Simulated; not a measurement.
A set of 12 reactions (ligand exchange), with CCSD(T)/CBS values in kJ/mol:

```
                                                                                         reaction      ΔE
                          `O[SiH](F)O[SiH2]F` + `N[SiH](O)O` → `O[SiH](O)N[SiH2]F` + `O[SiH](O)F`    48.0
                                  `O[SiH](O)O[SiH3]` + `N[AsH2]` → `[SiH3]N[AsH2]` + `O[SiH](O)O`    48.0
                       `[CH3][AlH][O][GaH2]` + `C[SiH2]O` → `[CH3][AlH][O][SiH2]C` + `[OH][GaH2]`   -12.9
                                     `C=C[CH2][In]([F])[F]` + CH₃OH → `C[O][In]([F])[F]` + `C=CC`    -9.6
                    `C[SiH](O)[AlH][OH]` + `N[SiH](O)F` → `C[Si@H](O)N[Si@@H](O)F` + `[OH][AlH2]`   -99.3
                                        `C[SiH](O)[AlH][OH]` + HCl → `C[SiH](O)Cl` + `[OH][AlH2]`  -130.3
                              `O[SiH](O)O[SiH3]` + `OC[SiH2]S` → `[SiH3]OC[SiH2]S` + `O[SiH](O)O`    16.2
                                             `C[N](C)[Sn][NH2]` + CH₃SH → `C[S][Sn][NH2]` + `CNC`   -56.1
                                      `BC[SiH2]SC` + `[NH2][AlH2]` → `BC[SiH2][NH][AlH2]` + CH₃SH     4.0
`C[Si](C)(C)[CH2][Ga]([Cl])[Cl]` + `BN[SiH2]C` → `BN([SiH2]C)[Si](C)(C)C` + `[CH3][Ga]([Cl])[Cl]`   -39.1
                             `N=C1O[CH]1[Zn][F]` + `CC(C)(C)O` → `CC(C)(C)[O][Zn][F]` + `N=C1CO1`   -39.8
                                 `[CH3][Ti]([OH])([F])[F]` + H₂S → `[OH][Ti]([F])([F])[SH]` + CH₄  -113.9
```

Gas-phase electronic energies from the program, PBE0-D4/def2-TZVP geometries. CBS: MP2 limit from def2 TZ/QZ plus the TZ coupled-cluster correction, frozen cores. This one scheme is used for every species. Functionals use def2-TZVPP. B3LYP here is the variant with VWN-RPA as its local correlation; programs differ in this. def2 core potentials past Kr. For As, Ga, In, Sn, Ti outer-core shells are correlated without core-valence functions, which leaves a few kJ/mol of doubt a bond. Scalar relativity is left out up to krypton. Each species was taken in one conformer, which may not be the lowest. Close contacts that the SMILES don't draw, and that count in the energies: S···B 2.10 Å in `BC[SiH2]SC`.

(1) Give the mean, mean absolute and largest difference (level minus CCSD(T)/CBS, kJ/mol) for: r2SCAN-D4, PBE0-D4, B2PLYP, PBE, r2SCAN, B3LYP, HF/def2-TZVPP, MP2/def2-TZVPP, CCSD/def2-TZVPP, HF/def2-QZVPP, SCS-MP2/def2-QZVPP, HF/CBS(def2), MP2/CBS(def2), CCSD/CBS(def2). (An estimate is asked.)

The largest T1 diagnostic in the set is 0.024, for `[OH][Ti]([F])([F])[SH]` (customary mark 0.02).

CCSD(T)/CBS is a level of theory with its own doubt, and the functionals carry their triple-zeta basis error, so these figures describe this set and don't rank the functionals.

Results:

(1) The calculation gave: 
| level | mean | mean absolute | largest |
| --- | --- | --- | --- |
| r2SCAN-D4 | -1.1 | 4.2 | -16.4 |
| PBE0-D4 | 2.4 | 7.0 | 18.4 |
| B2PLYP | -1.9 | 4.5 | -13.8 |
| PBE | 4.1 | 10.5 | 26.8 |
| r2SCAN | -0.9 | 4.5 | -16.3 |
| B3LYP | -0.4 | 6.1 | -16.8 |
| HF/def2-TZVPP | -6.6 | 14.0 | -63.1 |
| MP2/def2-TZVPP | -1.4 | 4.5 | -12.4 |
| CCSD/def2-TZVPP | 0.1 | 3.0 | -14.0 |
| HF/def2-QZVPP | -7.0 | 15.1 | -64.7 |
| SCS-MP2/def2-QZVPP | -1.8 | 3.5 | -9.3 |
| HF/CBS(def2) | -7.1 | 15.3 | -64.9 |
| MP2/CBS(def2) | -1.4 | 3.9 | -11.9 |
| CCSD/CBS(def2) | 0.2 | 2.6 | 10.3 |

Wall-clock times of runs on species here (2 to 24 atoms): PBE0-D4/def2-TZVPP single point (43 runs), 0.2 to 14 s each on 2 to 5 threads, plus one NVIDIA H100 GPU for 5 of the runs; r2SCAN-D4/def2-TZVPP single point (43 runs), 0.45 to 17 s each on 2 to 5 threads, plus one NVIDIA H100 GPU for 5 of the runs; CCSD(T)/def2-QZVPP single point (14 runs), 0.95 to 87 s each on 2 to 4 threads, plus one NVIDIA H100 GPU for 7 of the runs; PBE0-D4/def2-TZVP relaxation (43 runs), 0.6 s to 1.8 min each on 2 to 5 threads, plus one NVIDIA H100 GPU for 6 of the runs; CCSD(T)/def2-TZVPP single point (41 runs), 0.25 s to 17 min each on 2 to 5 threads, plus one NVIDIA H100 GPU for 9 of the runs; PBE0-D4/def2-TZVP vibrational analysis (35 runs), 1.5 s to 4.9 min each on 2 to 4 threads, plus one NVIDIA H100 GPU for one of the runs. They ran on various AMD EPYC, Arm Neoverse and Intel Xeon processors (where recorded). Some hosts and some GPUs were shared with other jobs. The program was a development build.
